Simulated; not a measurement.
Values are calculated unless marked as measured or tabulated.
The titanium ion Ti+, 21 electrons, occupied as [Ar] 3d2 4p1 (not the ground configuration).

Code: a radial shooting solver on a logarithmic mesh with Libxc functionals. Model: Dirac Kohn-Sham, exchange-only B88, spin-unpolarised, spherical densities, point nucleus; open shells fill j = l - 1/2 first.

Energy parts (eV):
| part | energy |
|---|---|
| total | -23198.182 |
| kinetic | 23445.801 |
| electron-nucleus | -55051.017 |
| Hartree | 9524.812 |
| exchange | -1117.779 |

Orbitals (lengths in bohr, moments of r in powers of bohr):
| orbital | occ. | eigenvalue (eV) | <r^2> | small-component weight |
|---|---|---|---|---|
| 1s1/2 | 2 | -4877.672 | 0.006512 | 6.21e-03 |
| 2s1/2 | 2 | -544.2337 | 0.1249 | 1.08e-03 |
| 2p1/2 | 2 | -455.6195 | 0.1025 | 1.06e-03 |
| 2p3/2 | 4 | -449.8384 | 0.1043 | 1.05e-03 |
| 3s1/2 | 2 | -69.9743 | 1.171 | 2.22e-04 |
| 3p1/2 | 2 | -46.7127 | 1.376 | 1.91e-04 |
| 3p3/2 | 4 | -46.0518 | 1.397 | 1.88e-04 |
| 3d3/2 | 2 | -11.5676 | 2.996 | 1.04e-04 |
| 3d5/2 | 0 | -11.5186 | 3.014 | 1.03e-04 |
| 4p1/2 | 1 | -6.7097 | 17.82 | 1.94e-05 |
| 4p3/2 | 0 | -6.6630 | 18.02 | 1.92e-05 |

The highest occupied level is 4p1/2 at -6.710 eV. The configuration is held as typed, so some empty levels lie below it. The density falls to 0.001 e/bohr^3 at r = 4.46 bohr. Summed over all electrons, <r^2> = 35.38 bohr^2, which gives a Langevin (diamagnetic) susceptibility term of -28 x 10^-6 cm^3/mol.

The calculation behind this took 0.11 s on one thread (processor not recorded).
